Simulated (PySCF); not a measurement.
**Computed properties of C4H12W, SMILES [CH3][W]([CH3])([CH3])[CH3], multiplicity 1**

C₄H₁₂W, SMILES [CH3][W]([CH3])([CH3])[CH3], multiplicity 1. Geometry optimised at PBE0-D3(BJ)/def2-SVP. The closed-shell singlet was assumed and no triplet was optimised; a near-tetrahedral d² centre such as this W(IV) is expected to have a triplet ground state, so the values below probably describe an excited state. The def2 effective core potentials stand for the cores of W; spin–orbit coupling is left out. The values are those of a single conformer. All values are computed for the isolated molecule unless a solvent is named; none is compared with measurement here.

**Structure.** The optimised structure has D2d symmetry. All 45 harmonic modes at PBE0-D3(BJ)/def2-SVP (PySCF) are real, so it is a minimum. With heavy atoms numbered as in [W:1]([CH3:2])([CH3:3])([CH3:4])[CH3:5], the four W–C bonds are equal by symmetry, at 2.077 Å.

**Vibrations.** The strongest infrared lines (harmonic, unscaled, degenerate partners summed) lie at 3058 cm⁻¹ (102 km/mol, H 92 %), 582 cm⁻¹ (68 km/mol, C 59 %, H 35 %), 721 cm⁻¹ (58 km/mol, H 80 %, C 18 %). The softest mode is at 57 cm⁻¹ and the zero-point energy is 86.5 kcal/mol.

**Electronic structure.** ωB97X/def2-TZVP (PySCF) places the frontier levels at -6.49 and 0.67 eV, a gap of 7.16 eV, and gives a dipole moment of 0.00 D and a mean polarisability of 97.8 bohr³. PBE/def2-TZVP (PySCF) at the same geometry gives -2.87 and -2.80 eV, so its gap is 7.09 eV narrower. An orbital gap is neither the optical nor the fundamental gap.

**Excitations.** TDA-PBE0/def2-SVPD (PySCF) has S1 at 0.62 eV (2014 nm, f = 0.000, dark); the most intense of the 6 singlets computed lies at 2.57 eV (f = 0.05). Strengths of degenerate partners are summed. TDA-PBE/def2-SVPD (PySCF) puts S1 at 0.64 eV.
